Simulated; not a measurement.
Reactions of C3H8ClNSi (`C=CCN[SiH2]Cl`).

Computed with an electronic-structure code on PBE0-D4/def2-TZVP structures; ΔE is electronic, products minus reactants. CCSD(T)/CBS adds triple-zeta CCSD(T) − MP2 to the extrapolated MP2 energy (def2 sets, frozen cores). This one scheme is used for every species, atoms too. DFT in def2-TZVPP. B3LYP here is the variant with VWN-RPA as its local correlation; programs differ in this. Open shells (•) are unrestricted, without spin–orbit coupling. Spin–orbit coupling would lower the free atoms: a little for C, Cl, Si. Bonds to Ge, Se are less sure, by a few kJ/mol each and by 10 to 20 or more in all where they break to atoms, as the def2 sets lack core-valence functions. Scalar relativity is left out up to krypton. Each species was taken in one conformer, which may not be the lowest.

```tsv
reaction	CCSD(T)/CBS(def2) (eV)
`C=CCN[SiH2]Cl` + CH₃OH → `CO[SiH2]Cl` + `C=CCN`	-0.33
`C=CCN[SiH2]Cl` + `CB(N)[SiH3]` → `CB(N)[SiH2]Cl` + `C=CCN[SiH3]`	0.22
`C=CCN[SiH2]Cl` → `C=CN[SiH2]Cl` + `[CH2]` (triplet)	4.32
`C=CCN[SiH2]Cl` → `C=CCN` + `[SiH]Cl`	2.80
`C=CCN[SiH2]Cl` + GeH₄ → `Cl[SiH2][GeH3]` + `C=CCN`	0.63
`C=CCN[SiH2]Cl` + `O[SiH2][SeH]` → `C=C[Se][SiH2]O` + `CN[SiH2]Cl`	?
`C=CCN[SiH2]Cl` + H–F → `FCN[SiH2]Cl` + `C=C`	0.38
`C=CCN[SiH2]Cl` + `CCO` → `CCO[SiH2]Cl` + `C=CCN`	?
`C=CCN[SiH2]Cl` + H₂ → `CN[SiH2]Cl` + `C=C`	?
`C=CCN[SiH2]Cl` → 3 C• + Cl• + 8 H• + N• + Si•	54.97
```

Fill in the missing values. (Estimate.)

Computed: `C=CCN[SiH2]Cl` + `O[SiH2][SeH]` → `C=C[Se][SiH2]O` + `CN[SiH2]Cl`: +0.14 eV; `C=CCN[SiH2]Cl` + `CCO` → `CCO[SiH2]Cl` + `C=CCN`: -0.35 eV; `C=CCN[SiH2]Cl` + H₂ → `CN[SiH2]Cl` + `C=C`: -0.44 eV.

Largest T1 diagnostic: 0.013, for `[SiH]Cl`.

Wall-clock times of runs on species here (2 to 14 atoms): PBE0-D4/def2-TZVPP single point (21 runs), 0.05 to 17 s each on 2 to 4 threads, plus one NVIDIA H100 GPU for one of the runs; PBE0-D4/def2-TZVP vibrational analysis (18 runs), 0.15 s to 5.1 min each on 2 to 4 threads. They ran on various AMD EPYC and Arm Neoverse processors (where recorded). Some hosts and some GPUs were shared with other jobs. The program was a development build.
